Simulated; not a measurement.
```yaml
crystal:
  periodic: [false, false, false]
  atoms:
    - {symbol: B, position_ang: [1.172210, -0.550155, -0.075274]}
    - {symbol: B, position_ang: [0.557467, 0.803254, -1.034743]}
    - {symbol: B, position_ang: [-0.194282, -1.598992, 0.560347]}
    - {symbol: B, position_ang: [-1.801886, -1.261073, -0.265931]}
    - {symbol: B, position_ang: [0.495192, -0.378182, 1.589252]}
    - {symbol: B, position_ang: [0.783277, 0.961596, 0.659182]}
    - {symbol: B, position_ang: [-0.270741, -0.897189, -1.089498]}
    - {symbol: B, position_ang: [0.386840, 2.425218, -0.174460]}
    - {symbol: H, position_ang: [-2.380484, -2.195731, -0.786377]}
    - {symbol: H, position_ang: [0.875740, -0.447922, 2.729757]}
    - {symbol: H, position_ang: [1.164767, 3.166777, -0.723752]}
    - {symbol: H, position_ang: [-1.553350, -1.652208, 0.940649]}
    - {symbol: H, position_ang: [1.307021, 1.022841, -1.947961]}
    - {symbol: H, position_ang: [-0.044574, -1.445349, -2.140243]}
    - {symbol: H, position_ang: [1.178477, 2.131348, 1.014360]}
    - {symbol: H, position_ang: [2.279521, -0.982582, -0.265540]}
    - {symbol: H, position_ang: [-2.465954, -0.272664, 0.001992]}
    - {symbol: H, position_ang: [0.125382, -2.763640, 0.668865]}
    - {symbol: H, position_ang: [-0.653045, 0.403555, -1.354374]}
    - {symbol: H, position_ang: [-0.604184, 2.926389, 0.312003]}
    - {symbol: H, position_ang: [-0.357396, 0.604708, 1.381747]}
basis:
  gaussian: {orbitals: def2-TZVPD, initial_orbitals: start.molden}
magnetization: {spin_polarized: true, initial_magnetization: 1}
hamiltonian: {xc: {name: wB97X-V}}
scf: {omitted_lower_state_checks: [starts]}
output: {orbitals: {seedname: orbitals}}
```

The file start.molden holds the orbitals of an earlier run on this structure, at another level or in another basis.

```sh
$ dft run in.yaml --threads 4 --pin off --events-out ev --progress --plain --max-ram 4787MiB
```

Q: Does this run fit into the memory that it is given?

A: No. It has 413 basis functions, and the program plans for 6 GiB where 5 GiB are given.

The wB97X-V/def2-TZVPD single point behind this (21 atoms in its input) lasted 11 s of wall time on 4 threads of Arm Neoverse V2. The host was shared, and the program was a development build.
